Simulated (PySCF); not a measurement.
In(Cl)2(OH)(SH2) (Cl2H3InOS), SMILES S.[OH][In]([Cl])[Cl] (of its parts, which are bonded in the computed structure), neutral, multiplicity 1.

The structure is a stationary point at B3LYP-D3(BJ)/def2-SVP. The structure was generated by enumeration; whether it is a known compound was not checked. The def2 effective core potentials stand for the cores of In; spin–orbit coupling is left out. Other conformers were not sampled.

Level of theory: B3LYP-D3(BJ)/def2-SVP (PySCF 2.14.0).

Frequencies are harmonic and unscaled.

Computed harmonic wavenumbers and intensities:
```json
[
 {"mode": "1", "ν (cm⁻¹)": "50", "IR (km/mol)": "2.8", "Raman (Å⁴/amu)": "1.9", "depolarisation": "0.73", "moving atoms (share of kinetic energy)": "S 40 %, Cl 40 %, H 9 %"},
 {"mode": "2", "ν (cm⁻¹)": "66", "IR (km/mol)": "4.0", "Raman (Å⁴/amu)": "2.7", "depolarisation": "0.67", "moving atoms (share of kinetic energy)": "Cl 35 %, S 24 %, In 19 %, H 15 %"},
 {"mode": "3", "ν (cm⁻¹)": "76", "IR (km/mol)": "41.0", "Raman (Å⁴/amu)": "2.2", "depolarisation": "0.73", "moving atoms (share of kinetic energy)": "H 62 %, Cl 21 %"},
 {"mode": "4", "ν (cm⁻¹)": "94", "IR (km/mol)": "16.4", "Raman (Å⁴/amu)": "2.5", "depolarisation": "0.74", "moving atoms (share of kinetic energy)": "Cl 65 %, In 17 %, H 13 %"},
 {"mode": "5", "ν (cm⁻¹)": "132", "IR (km/mol)": "62.2", "Raman (Å⁴/amu)": "1.2", "depolarisation": "0.75", "moving atoms (share of kinetic energy)": "O 68 %, Cl 15 %, In 8 %"},
 {"mode": "6", "ν (cm⁻¹)": "148", "IR (km/mol)": "59.8", "Raman (Å⁴/amu)": "0.5", "depolarisation": "0.47", "moving atoms (share of kinetic energy)": "O 52 %, In 20 %, H 15 %, Cl 10 %"},
 {"mode": "7", "ν (cm⁻¹)": "185", "IR (km/mol)": "11.1", "Raman (Å⁴/amu)": "1.5", "depolarisation": "0.05", "moving atoms (share of kinetic energy)": "S 73 %, In 16 %, H 8 %"},
 {"mode": "8", "ν (cm⁻¹)": "207", "IR (km/mol)": "9.4", "Raman (Å⁴/amu)": "1.1", "depolarisation": "0.74", "moving atoms (share of kinetic energy)": "H 91 %"},
 {"mode": "9", "ν (cm⁻¹)": "339", "IR (km/mol)": "22.1", "Raman (Å⁴/amu)": "18.7", "depolarisation": "0.09", "moving atoms (share of kinetic energy)": "Cl 88 %, In 9 %"},
 {"mode": "10", "ν (cm⁻¹)": "374", "IR (km/mol)": "68.4", "Raman (Å⁴/amu)": "5.0", "depolarisation": "0.74", "moving atoms (share of kinetic energy)": "Cl 69 %, In 29 %"},
 {"mode": "11", "ν (cm⁻¹)": "453", "IR (km/mol)": "38.9", "Raman (Å⁴/amu)": "6.5", "depolarisation": "0.64", "moving atoms (share of kinetic energy)": "H 92 %"},
 {"mode": "12", "ν (cm⁻¹)": "521", "IR (km/mol)": "31.3", "Raman (Å⁴/amu)": "11.8", "depolarisation": "0.53", "moving atoms (share of kinetic energy)": "H 92 %"},
 {"mode": "13", "ν (cm⁻¹)": "579", "IR (km/mol)": "59.8", "Raman (Å⁴/amu)": "13.1", "depolarisation": "0.16", "moving atoms (share of kinetic energy)": "O 83 %, In 13 %"},
 {"mode": "14", "ν (cm⁻¹)": "803", "IR (km/mol)": "101.2", "Raman (Å⁴/amu)": "2.4", "depolarisation": "0.55", "moving atoms (share of kinetic energy)": "H 92 %"},
 {"mode": "15", "ν (cm⁻¹)": "1190", "IR (km/mol)": "0.1", "Raman (Å⁴/amu)": "13.3", "depolarisation": "0.75", "moving atoms (share of kinetic energy)": "H 97 %"},
 {"mode": "16", "ν (cm⁻¹)": "2583", "IR (km/mol)": "47.4", "Raman (Å⁴/amu)": "73.1", "depolarisation": "0.12", "moving atoms (share of kinetic energy)": "H 97 %"},
 {"mode": "17", "ν (cm⁻¹)": "2671", "IR (km/mol)": "7.9", "Raman (Å⁴/amu)": "75.7", "depolarisation": "0.33", "moving atoms (share of kinetic energy)": "H 97 %"},
 {"mode": "18", "ν (cm⁻¹)": "3834", "IR (km/mol)": "53.9", "Raman (Å⁴/amu)": "186.8", "depolarisation": "0.28", "moving atoms (share of kinetic energy)": "H 94 %"}
]
```
